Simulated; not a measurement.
Species: AlH, net charge 0, triplet state. 
Structure (B3LYP-D3(BJ)/def2-TZVP minimum search):
SMILES: [AlH]
```xyz
2

Al     0.0000     0.0000    -0.1147
H      0.0000     0.0000     1.4914
```
Charge 0, spin multiplicity 3.

Computed values are from the program. Cores are frozen in MP2, double hybrids, RPA and coupled cluster. Open shells: UHF or UKS. Spin-orbit coupling is left out. Non-relativistic. Basis-set limits of correlation are two-point, X^-3; Hartree-Fock from the larger set (for Q and 5 zeta extrapolated as (X+1)exp(-9√X)).

The atomisation energy De is 126.6 kJ/mol at CCSD(T)/CBS(cc-pV(Q+d)Z,cc-pV(5+d)Z) and the enthalpy of formation, 298 K (by atomisation, measured atoms) is 427.0 kJ/mol at CCSD(T)/CBS(cc-pV(Q+d)Z,cc-pV(5+d)Z). The vertical ionisation energy (to the doublet) comes out as 6.40 eV at CCSD(T)/CBS(aug-cc-pV(T+d)Z,aug-cc-pV(Q+d)Z) and the total energy comes out as -242.4833 Eh at CCSD(T)/CBS(cc-pV(Q+d)Z,cc-pV(5+d)Z). The dipole moment is 0.57 D at CCSD(T)/aug-cc-pV(D+d)Z and the zero-point energy comes out as 10.4 kJ/mol at B3LYP-D3(BJ)/def2-TZVP, harmonic. The highest harmonic wavenumber is 1736 cm⁻¹ at B3LYP-D3(BJ)/def2-TZVP and the T1 diagnostic is 0.029 at CCSD/cc-pV(5+d)Z.
